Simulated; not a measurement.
Results of a calculation; reference values are marked as such.
The actinium ion Ac60+, 29 electrons, occupied as [Ar] 3d10 4s1.

Code: a radial shooting solver on a logarithmic mesh with Libxc functionals. Model: scalar-relativistic Kohn-Sham, exchange-only LDA, spin-polarised, spherical densities, point nucleus; open shells are filled with parallel spins first (spin-orbit coupling, left out, can overturn this in heavy ions).

Energy parts (eV):
total: -616050.03
kinetic: 727364.57
electron-nucleus: -1432981.53
Hartree: 97367.12
exchange: -7800.19

Orbitals (lengths in bohr, moments of r in powers of bohr; r(max) is where P^2 peaks):
orbital  occ.  eigenvalue (eV)      <r>       <r^4>    r(max)
1s up       1        -110715.3  0.01432   2.328e-07  0.008609
1s down     1        -110713.2  0.01432   2.328e-07  0.008609
2s up       1        -23357.34  0.06006  0.00003207   0.05073
2s down     1        -23356.11  0.06006  0.00003207   0.05073
2p up       3        -20196.48  0.05547  0.00002821   0.04296
2p down     3        -20195.31  0.05547  0.00002821   0.04296
3s up       1        -8327.199   0.1523    0.001048    0.1420
3s down     1        -8325.190   0.1523    0.001046    0.1420
3p up       3        -7432.026   0.1548    0.001184    0.1435
3p down     3        -7429.827   0.1547    0.001181    0.1434
3d up       5        -6657.638   0.1396   0.0008686    0.1164
3d down     5        -6655.737   0.1395   0.0008658    0.1164
4s up       1        -4160.813   0.2985     0.01388    0.2970
4s down     0        -4146.441   0.2981     0.01383    0.2965
4p up       0        -3819.270   0.3091     0.01638    0.3087
4p down     0        -3804.443   0.3088     0.01634    0.3082
5s up       0        -2490.598   0.4941     0.09981    0.5152
5s down     0        -2480.669   0.4954      0.1007    0.5159

The highest occupied level is 4s up at -4160.8 eV. The density falls to 0.001 e/bohr^3 at r = 0.70 bohr.

The calculation behind this took 0.19 s of wall time on one thread (processor not recorded).
